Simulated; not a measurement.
Values are calculated unless marked as measured or tabulated.
All-electron atom: Er I in [Xe] 4f12 6s2. Level of theory: scalar-relativistic Kohn-Sham, B86b exchange with PBE correlation, spin-polarised, spherical densities, finite nucleus; open shells are filled with parallel spins first (spin-orbit coupling, left out, can overturn this in heavy ions); Fermi nuclear charge, rms radius 5.2516 fm (a radial shooting solver on a logarithmic mesh with Libxc functionals).

Normalised radial functions P(r) = r R(r), r in bohr:

```
   r/bohr * 5p up, o 4f down (the largest magnitude, 1.11, reaches the edge; | marks zero, & curves that meet)
 0.001888                             &
 0.003003                             &
 0.004776                             &
 0.007595                             o*
  0.01218                             o *
  0.01937                             o  *
   0.0308                             o    *
  0.04938                             o    *
  0.07853                             |o*
   0.1249                       *     |   o
   0.1986                       *     |          o
   0.3185                             |      *              o
   0.5065                             |        *                 o
   0.8056                  *          |                     o
    1.291      *                      |            o
    2.054               *             |     o
    3.267                          *  | o
    5.195                             *o
    8.329                             &
    13.25                             &
```

5p up: eigenvalue -26.685 eV, 3 radial nodes at r = 0.0878, 0.257, 0.647 bohr, <r> = 1.49 bohr, 90 % of the charge inside 2.21 bohr. 4f down: eigenvalue -2.357 eV, 0 radial nodes, <r> = 0.847 bohr, 90 % of the charge inside 1.49 bohr.

Cost: the run behind this took 0.81 s of wall time on one thread (processor not recorded).
